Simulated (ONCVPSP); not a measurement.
# Pseudopotential generation for S: ONCV, LDA (Perdew-Zunger), non-relativistic.

- Element: sulfur (S)
- Generator: ONCVPSP 4.0.1
- Type: optimised norm-conserving Vanderbilt (ONCV)
- Functional: LDA (Perdew-Zunger)
- Relativity: non-relativistic
- Frozen core: [Ne]
- Valence charge: 6
- Reference configuration: 3s2 3p4
- Partial waves: 3s: rc 1.10 bohr, ncon 4, nbas 8, qcut 6.2 1/bohr, local; 3p: rc 1.45 bohr, ncon 3, nbas 7, qcut 4.8 1/bohr, 2 projectors, debl 2.2 Ha
- Local potential: the s channel
- Core correction: none

All-electron outer shells of the reference configuration (LDA (Perdew-Zunger), non-relativistic, ld1.x):

```
shell  level (eV)  outermost node (bohr)  outermost maximum (bohr)
   2s     -209.52                   0.13                      0.39
   2p     -156.50                      –                      0.33
   3s      -17.17                   0.60                      1.40
   3p       -7.12                   0.58                      1.59
```

Task: Is a potential produced?

Result: No. ONCVPSP 4.0.1 stopped with "optimize: ERROR ps0norm > uunorm, code will stop": the continuity conditions at rc already need more norm inside rc than the all-electron wave has, so norm conservation cannot be met. It happened in the s channel.

Run time: the ONCVPSP run behind this lasted 0.21 s of wall time on one thread (processor not recorded).
